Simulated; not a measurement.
The actinium ion Ac4+, 85 electrons, occupied as [Hg] 6p4.5 7p0.5 (fractional occupations, a model configuration). Method: scalar-relativistic Kohn-Sham, SCAN, spin-polarised, spherical densities, finite nucleus; open shells are filled with parallel spins first (spin-orbit coupling, left out, can overturn this in heavy ions); meta-GGA in the generalised Kohn-Sham scheme; Fermi nuclear charge, rms radius 5.6697 fm; computed with a radial shooting solver on a logarithmic mesh with Libxc functionals.

Local quantities along the radius. ELF = 1/(1 + alpha^2) is the electron localisation function; alpha = (tau - tau_W)/tau_unif compares the Pauli kinetic energy density with that of the uniform gas (summed over spins). tau is taken from the large components.

| r (bohr) | ELF | alpha |
|---|---|---|
| 0.001245 | 0.999 | 0.02363 |
| 0.00145 | 0.999 | 0.02551 |
| 0.001701 | 0.999 | 0.02800 |
| 0.001997 | 0.999 | 0.03118 |
| 0.002343 | 0.999 | 0.03529 |
| 0.002728 | 0.998 | 0.04039 |
| 0.003201 | 0.998 | 0.04752 |
| 0.003756 | 0.997 | 0.05727 |
| 0.004408 | 0.995 | 0.07093 |
| 0.005132 | 0.992 | 0.08941 |
| 0.006022 | 0.986 | 0.1179 |
| 0.007067 | 0.975 | 0.1613 |
| 0.008293 | 0.950 | 0.2291 |
| 0.009655 | 0.902 | 0.3302 |
| 0.01133 | 0.802 | 0.4962 |
| 0.0133 | 0.644 | 0.7432 |
| 0.0156 | 0.471 | 1.061 |
| 0.01816 | 0.362 | 1.327 |
| 0.02132 | 0.337 | 1.402 |
| 0.02501 | 0.404 | 1.214 |
| 0.02935 | 0.538 | 0.9266 |
| 0.03417 | 0.665 | 0.7101 |
| 0.0401 | 0.737 | 0.5976 |
| 0.04706 | 0.730 | 0.6078 |
| 0.05523 | 0.632 | 0.7637 |
| 0.06429 | 0.469 | 1.064 |
| 0.07545 | 0.356 | 1.346 |
| 0.08854 | 0.393 | 1.242 |
| 0.1039 | 0.554 | 0.8977 |
| 0.121 | 0.684 | 0.6791 |
| 0.1419 | 0.698 | 0.6583 |
| 0.1666 | 0.546 | 0.9125 |
| 0.1955 | 0.333 | 1.415 |
| 0.2276 | 0.326 | 1.440 |
| 0.267 | 0.532 | 0.9386 |
| 0.3134 | 0.699 | 0.6565 |
| 0.3678 | 0.703 | 0.6498 |
| 0.4281 | 0.565 | 0.8777 |
| 0.5024 | 0.360 | 1.334 |
| 0.5896 | 0.341 | 1.391 |
| 0.6919 | 0.529 | 0.9433 |
| 0.8055 | 0.665 | 0.7104 |
| 0.9452 | 0.605 | 0.8083 |
| 1.109 | 0.438 | 1.133 |
| 1.302 | 0.376 | 1.287 |
| 1.515 | 0.461 | 1.082 |
| 1.778 | 0.637 | 0.7550 |
| 2.087 | 0.689 | 0.6717 |
| 2.449 | 0.439 | 1.132 |
| 2.851 | 0.098 | 3.041 |
| 3.346 | 0.034 | 5.315 |
| 3.926 | 0.090 | 3.184 |
| 4.607 | 0.190 | 2.062 |
| 5.364 | 0.138 | 2.499 |
| 6.294 | 0.042 | 4.764 |
| 7.387 | 0.006 | 13.21 |
| 8.668 | 0.000 | 53.33 |

On this mesh the ELF has minima near r = 0.021, 0.075, 0.23, 0.59, 1.3, 3.3 bohr, which separate the shells, and maxima near 0.040 (0.74), 0.14 (0.70), 0.37 (0.70), 0.81 (0.66), 2.1 (0.69), 4.6 (0.19).

The calculation behind this took 0.55 s on one thread (processor not recorded).
